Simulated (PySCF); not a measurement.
## Finite-field polarisability of Hg²⁺ (mercury, charge +2)

[Xe] 4f14 5d10, closed-shell 1S. All numbers are calculated (PySCF 2.14, scalar relativity through the core potential, in aug-cc-pVTZ-PP with ECP60MDF (6s6p5d3f2g, 88 functions)). Frozen: 5s2 5p6. Energy changes in a uniform field (μhartree):

```tsv
axis	F (au)	HF	MP2	CCSD	CCSD(T)
x	0.0052	-98.947	-102.841	-102.077	-102.885
x	0.0104	-395.845	-411.434	-408.373	-411.608
```

Problem. Derive α along x at CCSD(T) from the two fields.

Solution. With ΔE = −αF²/2 − γF⁴/24, α = −(16 ΔE(F) − ΔE(2F))/(6F²) = 7.609 bohr³.

Problem. And the mean polarisability at each level?

Solution. HF 7.318, MP2 7.606, CCSD 7.550, CCSD(T) 7.609 bohr³.
